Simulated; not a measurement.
Species: the bohrium ion Bh+. Configuration: [Rn] 5f14 6d4 7s2. Calculated with a radial shooting solver on a logarithmic mesh with Libxc functionals: Dirac Kohn-Sham, PBE, spin-unpolarised, spherical densities, point nucleus; open shells are shared between the two j in proportion to 2j + 1.

Normalised radial functions P(r) = r R(r) (large component), r in bohr:

| r | 5f5/2 | 7s1/2 |
|---|---|---|
| 0.002381 | 0.0000 | 0.0599 |
| 0.003305 | 0.0000 | 0.0623 |
| 0.004552 | 0.0000 | 0.0595 |
| 0.006319 | 0.0001 | 0.0482 |
| 0.008771 | 0.0003 | 0.0255 |
| 0.01208 | 0.0010 | -0.0085 |
| 0.01677 | 0.0029 | -0.0504 |
| 0.02328 | 0.0084 | -0.0839 |
| 0.03206 | 0.0228 | -0.0829 |
| 0.0445 | 0.0594 | -0.0252 |
| 0.06177 | 0.1408 | 0.0727 |
| 0.08507 | 0.2876 | 0.1240 |
| 0.1181 | 0.4993 | 0.0353 |
| 0.1626 | 0.6654 | -0.1317 |
| 0.2258 | 0.5797 | -0.1325 |
| 0.3134 | 0.0713 | 0.1171 |
| 0.4316 | -0.6651 | 0.2242 |
| 0.5991 | -1.1741 | -0.0805 |
| 0.8317 | -1.1236 | -0.3579 |
| 1.145 | -0.7316 | -0.1297 |
| 1.59 | -0.3330 | 0.4029 |
| 2.207 | -0.1049 | 0.7102 |
| 3.04 | -0.0222 | 0.6064 |
| 4.22 | -0.0025 | 0.3029 |
| 5.811 | -0.0001 | 0.0886 |
| 8.067 | 0.0000 | 0.0120 |
| 11.2 | 0.0000 | 0.0006 |

5f5/2: eigenvalue -47.391 eV, 1 radial node at r = 0.324 bohr, <r> = 0.821 bohr, 90 % of the charge inside 1.26 bohr. 7s1/2: eigenvalue -15.038 eV, 6 radial nodes at r = 0.0112, 0.0487, 0.126, 0.273, 0.562, 1.25 bohr, <r> = 2.69 bohr, 90 % of the charge inside 3.88 bohr.

Timing: the run behind this took 0.34 s (wall time) on one thread of Arm Neoverse N1. The host was shared with other jobs.
